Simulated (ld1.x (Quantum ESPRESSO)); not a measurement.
## Pseudopotential generation for chromium: TM, revPBE, scalar-relativistic.

Cr (Z = 24), norm-conserving Troullier–Martins (Kleinman–Bylander form), made with ld1.x (Quantum ESPRESSO) 7.5 (revPBE, scalar-relativistic). Core [Ne], reference 3s2 3p6 3d5 4s0 4p1. Waves: 3p (bound): rc 1.45 bohr; 3d (bound): rc 2.15 bohr; 3s (bound): rc 1.25 bohr. Local part: the s channel. Core correction: Bessel-smoothed model core inside 0.70 bohr.

Occupied shells without a wave of their own: 4p. They enter only through the test configuration that unscreens the potential, and ld1.x also counts them in the model core charge.

All-electron outer shells of the reference configuration (revPBE, scalar-relativistic, ld1.x):

```
shell  level (eV)  outermost node (bohr)  outermost maximum (bohr)
   2s     -668.52                   0.09                      0.24
   2p     -561.91                      –                      0.20
   3s      -75.43                   0.36                      0.78
   3p      -46.85                   0.33                      0.80
   4s       -4.86                   1.12                      2.71
   3d       -4.21                      –                      0.85
   4p       -1.68                   1.24                      3.85
```

Calculated quality:

| Quantity | Value |
| --- | --- |
| Cutoffs needed | 90 Ry and 120 Ry (the cutoffs (Ry, on a coarse ladder) from which the occupation-weighted sum of valence levels, in a spherical-Bessel basis at the reference potential, stays within 10 and 1 mRy of its value at 400 Ry) |
| Ghost test | no extra level below or beside the all-electron valence levels (p, d, s, f tested) (spherical-Bessel basis up to 400 Ry, 20 bohr box) |
| Largest excitation error | -333 meV (all-electron minus pseudo) for 3s2 3p6 3d4 4s0 4p0, out of 7 test configurations |

ld1.x takes every shell without a wave as core, so the model core holds the 4p electrons as well and exchange and correlation see them twice. This cancels in the reference configuration, but the file is broken for other ones, and its errors say nothing about a proper core correction.

Generation and tests took about 1.7 s on one core of a shared server CPU.
